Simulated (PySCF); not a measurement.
F₂Mg, charge +1, doublet, geometry from GFN2-xTB (such geometries of metal compounds can be far from the true shape) (a state made from the parent by changing its charge; the spin is typed, not shown lowest).

PySCF was given this input:
```python
from pyscf import gto, scf, dft

mol = gto.M(
    atom='''
Mg    0.020849   -0.002923   -0.007000
F    -0.224165    1.320818   -1.172351
F     0.196367   -1.316920    1.181684
''',
    basis='aug-cc-pvdz',
    charge=1,
    spin=1,
    verbose=4,
)

mf = dft.UKS(mol)
mf.xc = 'camb3lyp'
mf.kernel()
```

Task: What does this run give for the nuclear repulsion energy, <S^2>, Mulliken (on the basis functions themselves) charges in atom order, number of basis functions, HOMO energy?

Result: 
```
Item                                                                                       Value
------------------------------------------------------------------  ----------------------------
nuclear repulsion energy                                                              76.2340 Eh
<S^2>                                                                                      0.760
Mulliken (on the basis functions themselves) charges in atom order  Mg1 1.57, F2 -0.28, F3 -0.28
number of basis functions                                                                     73
HOMO energy                                                                            -17.63 eV
```

These values belong to the state on which the SCF converged, which isn't shown to be the lowest.
